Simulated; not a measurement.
Values are calculated unless marked as measured or tabulated.
Removal energies from the moscovium ion Mc4+, [Rn] 5f14 6d10 7s1, by Delta-SCF beside the eigenvalue of the level emptied. Code: a radial shooting solver on a logarithmic mesh with Libxc functionals. Model: scalar-relativistic Kohn-Sham, LDA (Slater exchange, Perdew-Wang correlation), spin-polarised, spherical densities, finite nucleus; Fermi nuclear charge, rms radius of each element as measured or else 0.836 A^(1/3) + 0.57 fm. Open shells are filled with parallel spins first.

removed from     final configuration  Delta-SCF (eV)  -eigenvalue (eV)
7s                    [Rn] 5f14 6d10          60.579            55.033
6d                 [Rn] 5f14 6d9 7s1          66.829            59.773
6p            [Hg] 5f14 6p5 6d10 7s1          133.26            124.95
5f                [Rn] 5f13 6d10 7s1          162.96            151.17

Run times: 5 timed runs behind this needed 0.49 to 0.58 s of wall time each (median 0.51 s), on one thread (processor not recorded).
